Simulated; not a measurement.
Results of a calculation; reference values are marked as such.
Species: Sb. Configuration: [Kr] 4d10 5s2 5p(up 2.625, down 0.375) (fractional occupations, a model configuration).

Level of theory: scalar-relativistic Kohn-Sham, r2SCAN, spin-polarised, spherical densities, finite nucleus; meta-GGA in the generalised Kohn-Sham scheme; Fermi nuclear charge, rms radius 4.6802 fm (a radial shooting solver on a logarithmic mesh with Libxc functionals).

Energy parts (eV):
part                       energy
total                 -176389.154
kinetic                184482.934
electron-nucleus      -426590.337
Hartree                 70363.882
exchange-correlation    -4645.632

Orbitals (lengths in bohr, moments of r in powers of bohr; <r^-3> diverges for s and p1/2; r(max) is where P^2 peaks):
orbital   occ.  eigenvalue (eV)  <r^-3>   r(max)
1s up        1        -30359.73       -  0.01835
1s down      1        -30359.65       -  0.01835
2s up        1        -4635.753       -   0.1036
2s down      1        -4635.751       -   0.1036
2p up        3        -4158.702    5037  0.08307
2p down      3        -4158.659    5037  0.08307
3s up        1        -915.1821       -   0.2995
3s down      1        -915.1455       -   0.2995
3p up        3        -758.5799   946.7   0.2931
3p down      3        -758.5297   946.7   0.2932
3d up        5        -520.0515   129.7   0.2447
3d down      5        -520.0006   129.7   0.2447
4s up        1        -152.6044       -   0.7235
4s down      1        -152.4829       -   0.7238
4p up        3        -104.4573   172.5   0.7628
4p down      3        -104.3559   172.2   0.7631
4d up        5         -34.3217   16.85   0.8463
4d down      5         -34.1271   16.95   0.8464
5s up        1         -13.9690       -    1.918
5s down      1         -12.0236       -    1.894
5p up    2.625          -5.6864   12.38    2.343
5p down  0.375          -3.6941   12.24    2.328

The highest occupied level is 5p down at -3.694 eV. The spin density at the nucleus is -2.186 e/bohr^3 (1s -0.309, 2s 0.138, 3s 0.184, 4s 0.658, 5s -2.857). Summed over all electrons, <r^2> = 61.23 bohr^2, which gives a Langevin (diamagnetic) susceptibility term of -48.5 x 10^-6 cm^3/mol. Spin moment in Bohr magnetons: 2.25. The density falls to 0.001 e/bohr^3 at r = 4.67 bohr.

Cost: the run behind this took 0.28 s of wall time on one thread (processor not recorded).
